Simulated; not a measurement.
Program: an electronic-structure code. Geometries: PBE0-D4/def2-TZVP. ΔE: electronic, gas phase. CBS: MP2 limit from def2 TZ/QZ plus the TZ coupled-cluster correction, frozen cores. DFT in def2-TZVPP. B3LYP here is the variant with VWN-RPA as its local correlation; programs differ in this. Elements past krypton have def2 core potentials. For Sb outer-core shells are correlated without core-valence functions, which leaves a few kJ/mol of doubt a bond. One conformer a species, not always the lowest.

Reaction (redistribution): `O[SiH2]C[SiH](O)F` + `[SiH3][SbH][Cl]` → `O[SiH2]C[SiH2]O` + `[F][Sb]([SiH3])[Cl]`

```csv
level,ΔE (kJ/mol),difference from CCSD(T)/CBS
PBE-D4,105.6,-15.8
r2SCAN-D4,117.6,-3.8
B3LYP-D4,114.0,-7.4
ωB97M-V,121.9,0.5
B2PLYP,120.0,-1.4
PBE,105.2,-16.2
r2SCAN,117.5,-3.9
PBE0,119.0,-2.4
HF/def2-TZVPP,135.1,13.7
SCS-MP2/def2-TZVPP,127.9,6.5
CCSD(T)/def2-TZVPP,131.2,9.8
HF/def2-QZVPP,130.7,9.3
MP2/def2-QZVPP,125.5,4.1
SCS-MP2/def2-QZVPP,121.5,0.1
HF/CBS(def2),130.1,8.7
MP2/CBS(def2),122.9,1.5
CCSD(T)/CBS,121.4,0
```

Largest T1 diagnostic among the species: 0.014.

From PBE to PBE0 (25 % exact exchange), in def2-TZVPP and without D4, ΔE moves by +13.8 kJ/mol.

CCSD(T)/CBS has its own doubt, a few kJ/mol and more with outer-core shells, so smaller differences from it don't rank the levels.

Wall times of runs on species here (7 to 13 atoms): PBE-D4/def2-TZVPP single point (4 runs), 0.85 to 4.5 s each on 2 to 4 threads, plus one NVIDIA H100 GPU for 2 of the runs; PBE0-D4/def2-TZVP vibrational analysis (2 runs), 32 to 74 s each on 4 threads. They ran on various AMD EPYC processors. The hosts and some GPUs were shared, so the times are rough. The program was a development build.
